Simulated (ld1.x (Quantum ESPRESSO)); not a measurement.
**americium: excitation energies, all-electron against TM**

americium (Am), norm-conserving Troullier–Martins (Kleinman–Bylander form), made with ld1.x (Quantum ESPRESSO) 7.5 (PBE, fully relativistic). Core [Xe] 4f14 5d10 5f7, reference 6s2 6p6 6d0 7s2 7p0. Waves: 6p (bound): rc 1.95 bohr; 6d (bound, empty): rc 4.05 bohr; 6s (bound): rc 1.35 bohr. Local part: the s channel. Core correction: none.

Open shells are filled in proportion to 2j + 1 (rel_dist='average').

Occupied shells without a wave of their own: 7s. They enter only through the test configuration that unscreens the potential.

Energies are relative to the spin-unpolarised reference configuration 6s2 6p6 6d0 7s2 7p0; without spin polarisation the order of configurations can differ from experiment. The frozen-core shift is the all-electron ΔE with the core orbitals held at their reference shape minus the fully relaxed ΔE.

```
valence configuration  charge  ΔE all-electron (eV)  error AE − PS (meV)  frozen-core shift (meV)
  6s2 6p6 6d0 7s1 7p0      +1                 6.413                  -95                      +53
  6s2 6p6 6d0 7s0 7p0      +2                18.300                 -274                     +255
  6s2 6p6 6d0 7s0 7p2       0                 6.241                 -105                      +61
  6s2 6p6 6d1 7s0 7p0      +1                 8.778                  -95                      +18
  6s2 6p6 6d1 7s1 7p0       0                 2.702                  -50                     +5.9
```

(1) What are ΔE and the potential's error for 6s2 6p6 6d0 7s1.5 7p0?

(2) What are ΔE and the potential's error for 6s2 6p6 6d0 7s0 7p1?

Levels in the configuration 6s2 6p6 6d0 7s0 7p1:

| level | all-electron (eV) | pseudo (eV) |
| --- | --- | --- |
| 6s j=1/2 | -58.345 | -59.048 |
| 6p j=1/2 | -38.748 | -39.377 |
| 6p j=3/2 | -28.110 | -28.625 |
| 7p j=1/2 | -6.610 | -6.720 |
| 7p j=3/2 | -5.644 | -5.745 |

## Answers

(1) ΔE = 2.562 eV all-electron; the error (AE − PS) is -38 meV.

(2) ΔE = 10.324 eV all-electron; the error (AE − PS) is -186 meV.

The 7s level has no wave, so the channel is fitted at the deeper level alone: the likely source of the large errors.

The run behind this took 4.2 s of wall time on one thread (processor not recorded).
